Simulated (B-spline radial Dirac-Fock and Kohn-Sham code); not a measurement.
**Subshell photoionisation cross sections of Fm⁴⁺ against photon energy**

System: Fm⁴⁺, 1s2 2s2 2p6 3s2 3p6 3d10 4s2 4p6 4d10 4f14 5s2 5p6 5d10 5f10 6s2 6p6.

The run's input, task.json:

```json
{"items": [{
  "Z": 100,
  "q": 4,
  "cfg": [[1, 0, 2], [2, 0, 2], [2, 1, 6], [3, 0, 2], [3, 1, 6], [3, 2, 10], [4, 0, 2], [4, 1, 6], [4, 2, 10], [4, 3, 14], [5, 0, 2], [5, 1, 6], [5, 2, 10], [5, 3, 10], [6, 0, 2], [6, 1, 6]],
  "A": 257,
  "rrms": 5.8852,
  "do": ["binding", "quiet", "photo", "scan"],
  "hv": [25.2, 44.6, 47.8, 54.4, 61.5, 127.0, 141.0, 157.0, 298.0, 369.0, 559.0, 572.0, 826.0, 1580.0, 4020.0, 5710.0, 8610.0, 9990.0, 29700.0, 37500.0, 41900.0, 49100.0, 77700.0, 125000.0]
}]}
```

Run with: `python xray_run.py task.json out`

Level of theory: a relativistic central-field model (Hartree-Slater potential of the initial state, Latter tail, multipole expansion of the photon field, Dirac-Fock thresholds); a radial finite-basis atomic code. Values are in kb; a dash marks an energy below the computed threshold.

```tsv
hν (eV)	1s	3s	4s	4f7/2	6s
127	–	–	–	–	90.3
141	–	–	–	–	72.6
157	–	–	–	–	59.9
298	–	–	–	–	23.8
369	–	–	–	–	18.4
559	–	–	–	–	10.7
572	–	–	–	–	10.4
826	–	–	–	1980	6.40
1580	–	–	–	503	2.51
4020	–	–	7.92	29.5	0.569
5710	–	–	4.69	8.63	0.317
8610	–	6.77	2.42	1.86	0.154
9990	–	5.50	1.87	1.04	0.118
29700	–	0.828	0.241	0.0108	0.0146
37500	–	0.520	0.149	0.00384	0.00901
41900	–	0.415	0.118	0.00233	0.00713
49100	–	0.297	0.0845	0.00114	0.00508
77700	–	0.109	0.0308	0.000143	0.00184
125000	–	0.0369	0.0103	1.70e-05	0.000618
```

At 125000 eV the multipoles beyond E1 give 11.7 % of 3s, 12.2 % of 4s, 75.8 % of 4f7/2, 12.3 % of 6s.

Run: 14 s of CPU time on 1 thread of Neoverse-N1 (shared host), peak memory 0.48 GiB.
